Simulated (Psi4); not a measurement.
Here is a job for Psi4 on singlet O2 (the ground state is a triplet).
```
memory 2 GB

molecule mol {
0 1
  O    -0.000000   -0.000000   -0.604951
  O     0.000000    0.000000    0.604951
}

set basis 6-311g**
set reference uhf
set stability_analysis follow
set scf_type pk

energy('scf')
print_variables()
```

Problem. What nuclear repulsion energy does HF/6-311G** run with Psi4 give?

Solution. 27.9918 Eh

Problem. Estimate the total energy that HF/6-311G** returns for this input.

Solution. -149.5692 Eh. The run ended on the closed-shell singlet (⟨S²⟩ = 0), although the reference is unrestricted and stability analysis was requested. A broken-symmetry UHF solution lies lower.

Problem. What is the computed number of basis functions (HF/6-311G**)?

Solution. 36
